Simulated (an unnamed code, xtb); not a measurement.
Isomers of C2H7AlO

2 of its isomers, all singlets with charge 0: A = `CC[O][AlH2]`; B = `C[CH2][AlH][OH]`.

Shapes, held fixed at every level: PBE0-D4/def2-TZVP. Flexible molecules stand in one conformer, not always the lowest. Programs: unnamed code, xtb 6.7.1.

Electronic energies in kJ/mol, without zero-point or thermal terms.

| level | kind | B − A |
| --- | --- | --- |
| GFN1-xTB | semi-empirical | +25.8 |
| r2SCAN-D4/def2-TZVPP | meta-GGA | -72.9 |
| PBE0-D4/def2-TZVPP | global hybrid | -72.5 |
| B2PLYP/def2-TZVPP | double hybrid | -69.5 |
| MP2/def2-TZVPP | perturbation theory | -77.9 |
| CCSD(T)/def2-SVP | coupled cluster or CI | -51.5 |
| CCSD(T)/def2-TZVPP | coupled cluster or CI | -71.1 |
| CCSD/def2-TZVPP | coupled cluster or CI | -69.7 |
| CCSD(T)/CBS estimate | coupled cluster or CI | -75.2 |

The highest level, CCSD(T)/CBS estimate, puts B lowest of these. GFN1-xTB puts A lowest. The B − A difference spans -77.9 to +25.8 kJ/mol over the levels. The CBS estimate extrapolates MP2 from def2-TZVPP and def2-QZVPP and adds CCSD(T) − MP2 in the triple-zeta set, cores frozen. GFN1-xTB strays far from the other rows.

Hardware: 19 of the runs behind this, on 1 to 2 threads of various AMD EPYC and Intel Xeon processors (where recorded). The unnamed code was a development build.
